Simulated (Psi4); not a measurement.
C4H12O4Ti, triplet, geometry from GFN2-xTB (such geometries of metal compounds can be far from the true shape) (the multiplicity is a formal guess). Base run: PBE/STO-3G run with Psi4 1.11.

Geometry (Å):
```xyz
21

Ti     0.2043     0.0172     0.1894
O     -1.5718     0.2091     0.4349
C     -1.7122     0.8994     1.6331
H     -0.9051     1.6584     1.7370
H     -2.6893     1.4089     1.6580
H     -1.6438     0.2081     2.4914
O      0.9111    -0.8101    -1.3094
C      0.0997    -0.8374    -2.4237
H      0.2993     0.0469    -3.0593
H      0.3234    -1.7287    -3.0339
H     -0.9772    -0.8360    -2.1495
O      0.7058    -1.1949     1.4564
C      0.4601    -2.4446     0.9588
H      0.8329    -2.4817    -0.0988
H      1.0106    -3.2073     1.5353
H     -0.6204    -2.6855     0.9456
O      0.7714     1.7312     0.0023
C      0.0918     2.3893    -1.0017
H     -0.9683     2.0567    -1.0484
H      0.1247     3.4782    -0.8299
H      0.5506     2.1813    -1.9868
```
Charge 0, spin multiplicity 3.
Orbitals are unrestricted.
All else is at Psi4's defaults (density fitting).

Each row names what was changed in the base input (with any setting that the change needs).

```tsv
change	E (Eh)	dipole (D)	<S^2>	core-seconds (rough)	outcome
base	-1294.49577	1.82	2.002	80	converged
functional = blyp	-1295.01658	1.78	2.002	60	converged
functional = x3lyp	-1294.98536	1.99	2.006	40	converged
functional = hse06	-1294.68795	2.04	2.007	90	converged
functional = scan	-1295.25412	1.92	2.003	90	converged
functional = tpss	-1295.43354	1.77	2.002	200	converged
functional = wb97x-v	-	-	-	-	cut at the time limit
functional = m06	-1294.82443	1.99	2.003	60	converged
functional = cam-b3lyp	-1295.02194	2.46	2.010	50	converged
```

Total energies compare only within one method and basis.

Open shells are given as the SCF converged; they aren't shown to be the lowest states, and a large step between rows can be another state.
